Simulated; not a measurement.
Bh9+, configuration [Hg] 5f12 6p5.5 6f0.5 (fractional occupations, a model configuration).

All-electron calculation, Dirac Kohn-Sham, BLYP, spin-unpolarised, spherical densities, finite nucleus; open shells fill j = l - 1/2 first; Fermi nuclear charge, rms radius 5.97 fm (estimated from 0.836 A^(1/3) + 0.57 fm). Program: a radial shooting solver on a logarithmic mesh with Libxc functionals.

Energy parts (eV):
part                       energy
total                 -1136678.92
kinetic                1546901.73
electron-nucleus      -3064074.01
Hartree                 397824.23
exchange-correlation    -17330.87

Orbitals (lengths in bohr, moments of r in powers of bohr; <r^-3> diverges for s and p1/2; r(max) is where P^2 peaks):
orbital  occ.  eigenvalue (eV)  <r^-3>   <1/r>      <r^2>    r(max)  small-component weight
1s1/2       2        -169401.6       -   166.1  0.0001652  0.005945                1.83e-01
2s1/2       2        -33779.27       -   43.79   0.002366   0.03779                4.47e-02
2p1/2       2        -32840.31       -   44.12   0.001554   0.02538                4.52e-02
2p3/2       4        -24448.29   62100   27.22   0.002704   0.03651                3.52e-02
3s1/2       2        -9030.758       -   15.53    0.01551    0.1081                1.56e-02
3p1/2       2        -8579.016       -   15.52    0.01364   0.09875                1.57e-02
3p3/2       4        -6571.437   16500   11.02    0.01961    0.1204                1.27e-02
3d3/2       4        -5862.517    2981   10.92    0.01443   0.09141                1.26e-02
3d5/2       6        -5500.125    2064   10.19    0.01597   0.09684                1.20e-02
4s1/2       2        -2607.311       -   6.639    0.07004    0.2393                6.01e-03
4p1/2       2        -2390.203       -   6.550    0.06833    0.2338                5.92e-03
4p3/2       4        -1828.784    4729   5.016    0.09291    0.2739                4.79e-03
4d3/2       4        -1489.021   828.0   4.847    0.08900    0.2600                4.56e-03
4d5/2       6        -1394.073   553.9   4.586    0.09617    0.2707                4.32e-03
4f5/2       6        -946.9974   148.2   4.365    0.08396    0.2229                3.97e-03
4f7/2       8        -919.6117   135.4   4.267    0.08716    0.2274                3.87e-03
5s1/2       2        -744.6321       -   3.055     0.2759    0.4800                2.21e-03
5p1/2       2        -650.3282       -   2.949     0.2887    0.4862                2.10e-03
5p3/2       4        -494.9203    1303   2.357     0.3900    0.5631                1.65e-03
5d3/2       4        -356.8129   203.1   2.151     0.4489    0.5866                1.43e-03
5d5/2       6        -334.0391   133.3   2.046     0.4859    0.6091                1.33e-03
5f5/2       6        -173.7718   25.16   1.664     0.7052    0.6712                9.25e-04
5f7/2       6        -169.2817   22.63   1.625     0.7348    0.6840                8.91e-04
6s1/2       2        -227.3958       -   1.366      1.145    0.9614                6.49e-04
6p1/2       2        -194.1705       -   1.268      1.302     1.013                5.73e-04
6p3/2     3.5        -160.3395   280.2   1.041      1.766     1.184                4.34e-04
6d3/2       0        -117.7674   35.98  0.8736      2.436     1.365                3.18e-04
6d5/2       0        -113.7360   23.84  0.8398      2.609     1.417                3.00e-04
6f5/2     0.5         -72.7643   3.741  0.6160      4.801     1.924                1.79e-04
6f7/2       0         -72.0920   3.465  0.6093      4.914     1.952                1.76e-04
7s1/2       0        -102.6812       -  0.6796      4.242     1.913                2.16e-04

The highest occupied level is 6f5/2 at -72.764 eV. The configuration is held as typed, so some empty levels lie below it. The density falls to 0.001 e/bohr^3 at r = 2.98 bohr. Summed over all electrons, <r^2> = 32.61 bohr^2, which gives a Langevin (diamagnetic) susceptibility term of -25.8 x 10^-6 cm^3/mol.

Timing: the calculation behind this took 0.28 s of wall time on one thread (processor not recorded).
